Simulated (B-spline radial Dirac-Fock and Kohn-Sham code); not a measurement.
Elastic scattering of 1.49 keV electrons by the free actinium atom

These are calculated numbers from an atomic code on a B-spline grid; the model is relativistic (Dirac) partial waves in the static field of the Dirac-Fock atom with Furness-McCarthy exchange, without polarisation or absorption potentials.

Input file task.json (cfg lists n, l and occupation; rrms is the nuclear radius in fm):

```json
{"items": [{
  "Z": 89,
  "q": 0,
  "cfg": [[1, 0, 2], [2, 0, 2], [2, 1, 6], [3, 0, 2], [3, 1, 6], [3, 2, 10], [4, 0, 2], [4, 1, 6], [4, 2, 10], [4, 3, 14], [5, 0, 2], [5, 1, 6], [5, 2, 10], [6, 0, 2], [6, 1, 6], [6, 2, 1], [7, 0, 2]],
  "A": 227,
  "rrms": 5.6697,
  "do": "elastic",
  "energies": [[1490.0, 0]],
  "theta": [0, 10, 20, 30, 40, 50, 60, 70, 80, 90, 100, 110, 120, 130, 140, 150, 160, 170, 180]
}]}
```

Launch: `python xray2_run.py task.json out`

| θ (°) | dσ/dΩ (a₀²/sr) | Sherman function |
| --- | --- | --- |
| 0 | 602 | 0.000 |
| 10 | 18.2 | -0.002 |
| 20 | 2.47 | 0.009 |
| 30 | 0.831 | 0.020 |
| 40 | 0.369 | -0.033 |
| 50 | 0.189 | -0.101 |
| 60 | 0.142 | -0.003 |
| 70 | 0.132 | 0.146 |
| 80 | 0.0866 | 0.231 |
| 90 | 0.0249 | 0.133 |
| 100 | 0.0303 | -0.445 |
| 110 | 0.116 | -0.136 |
| 120 | 0.176 | -0.030 |
| 130 | 0.115 | 0.036 |
| 140 | 0.0128 | 0.000 |
| 150 | 0.0805 | -0.187 |
| 160 | 0.422 | -0.062 |
| 170 | 0.860 | -0.024 |
| 180 | 1.06 | 0.000 |

The total elastic cross section is 13.6 a₀², the first transport cross section 1.93 a₀² and the second, weighted with (3/2) sin²θ, 1.86 a₀². The mean deflection is ⟨1 − cos θ⟩ = 0.141, and 6.0 % of the collisions scatter beyond 90°.

On this grid of angles the cross section has minima near 90°, 140°, from interference among the few low partial waves with large phase shifts.
